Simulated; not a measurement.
A set of 12 reactions (group exchange), with CCSD(T)/CBS values in kJ/mol:

```tsv
reaction	ΔE
`S[SiH](S)S` + CH₄ → `C[SiH](S)S` + H₂S	60.1
`OC(O)(O)[SiH3]` + `FC1=C[SiH2]1` → `[SiH3]C1=C[SiH2]1` + `OC(O)(O)F`	-114.9
`N[SiH2][SiH](F)[SiH3]` + CH₄ → `C[SiH2][SiH](F)[SiH3]` + NH₃	43.7
`[CH3][SnH]([CH3])[OH]` + `NCC(O)=S` → `[CH3][SnH]([NH2])[OH]` + `CCC(O)=S`	-28.3
`CC(F)=C=C[SiH3]` + `COB(C)OC` → `COB(C)O[SiH3]` + `CC=C=C(C)F`	-146.9
`[AlH2][SiH2][SiH2]Cl` + SiH₄ → `[AlH2][SiH2][SiH2][SiH3]` + HCl	96.1
`C=N[CH](F)[GeH3]` + `[CH3][GeH3]` → `[CH3][GeH2][GeH3]` + `C=NCF`	-74.0
`N=CCCl` + `C#C` → `C#CCCl` + `C=N`	15.5
`C=NC[TeH]` + `C#CF` → `FC#C[TeH]` + `C=NC`	-3.2
`BC(=O)CCl` + `BC(F)[SiH3]` → `B[SiH2]C(B)F` + `O=CCCl`	23.6
`C=C(F)BO` + SiH₄ → `OB[SiH3]` + `C=CF`	56.0
`OB(O)[SiH3]` + `[OH][SnH]([F])[F]` → `[OH][Sn]([F])([F])[SiH3]` + `OBO`	-81.4
```

Gas-phase electronic energies from the program, PBE0-D4/def2-TZVP geometries. CCSD(T)/CBS adds triple-zeta CCSD(T) − MP2 to the extrapolated MP2 energy (def2 sets, frozen cores). This one scheme is used for every species. DFT in def2-TZVPP. B3LYP here is the variant with VWN-RPA as its local correlation; programs differ in this. Elements past krypton have def2 core potentials. For Ge, Sn, Te outer-core shells are correlated without core-valence functions, which leaves a few kJ/mol of doubt a bond. Scalar relativity is left out up to krypton. One conformer a species, not always the lowest. Close contacts that the SMILES don't draw, and that count in the energies: Cl···Al 2.53 Å in `[AlH2][SiH2][SiH2]Cl`; H···Al 2.01 Å in `[AlH2][SiH2][SiH2][SiH3]`; Cl···B 2.37 Å in `BC(=O)CCl`; F···B 1.87 Å in `B[SiH2]C(B)F`.

Give the mean, mean absolute and largest difference (level minus CCSD(T)/CBS, kJ/mol) for: PBE-D4, B3LYP-D4, ωB97X-V, ωB97M-V, B2PLYP, PBE, r2SCAN, B3LYP, SCS-MP2/def2-TZVPP, CCSD/def2-TZVPP, SCS-MP2/def2-QZVPP, HF/CBS(def2), MP2/CBS(def2), CCSD/CBS(def2). (Best estimate.)

The program gave:
| level | mean | mean absolute | largest |
| --- | --- | --- | --- |
| PBE-D4 | 1.2 | 6.8 | 18.1 |
| B3LYP-D4 | 1.8 | 3.2 | 9.1 |
| ωB97X-V | 0.7 | 2.8 | -7.9 |
| ωB97M-V | 1.4 | 2.6 | 8.4 |
| B2PLYP | 1.0 | 3.0 | 7.7 |
| PBE | 0.9 | 6.6 | 18.3 |
| r2SCAN | 1.0 | 2.2 | 4.0 |
| B3LYP | 1.3 | 4.6 | 9.4 |
| SCS-MP2/def2-TZVPP | 0.3 | 3.8 | 11.0 |
| CCSD/def2-TZVPP | -1.2 | 2.9 | -8.4 |
| SCS-MP2/def2-QZVPP | 0.6 | 3.9 | 12.3 |
| HF/CBS(def2) | -0.1 | 10.8 | 25.3 |
| MP2/CBS(def2) | 0.6 | 3.8 | 9.9 |
| CCSD/CBS(def2) | -0.6 | 1.7 | -3.0 |

The largest T1 diagnostic in the set is 0.016, for `NCC(O)=S` (customary mark 0.02).

CCSD(T)/CBS is a level of theory with its own doubt, and the functionals carry their triple-zeta basis error, so these figures describe this set and don't rank the functionals.

Wall-clock times of runs on species here (2 to 15 atoms): PBE-D4/def2-TZVPP single point (46 runs), 0.2 to 15 s each on 2 to 4 threads, plus one NVIDIA H100 GPU for 3 of the runs; B3LYP-D4/def2-TZVPP single point (46 runs), 0.25 to 20 s each on 2 to 4 threads, plus one NVIDIA H100 GPU for 3 of the runs; B97M-V/def2-TZVPP single point (31 runs), 0.55 to 18 s each on 2 to 4 threads; CCSD(T)/def2-QZVPP single point (10 runs), 0.95 to 23 s each on 2 threads, plus one NVIDIA H100 GPU for 3 of the runs; PBE0-D4/def2-TZVP relaxation (46 runs), 0.6 s to 2.6 min each on 2 to 4 threads, plus one NVIDIA H100 GPU for 4 of the runs; PBE0-D4/def2-TZVP vibrational analysis (31 runs), 1.5 s to 4.3 min each on 2 to 4 threads. They ran on various AMD EPYC, Arm Neoverse and Intel Xeon processors (where recorded). Some hosts and some GPUs were shared, and the program was a development build.
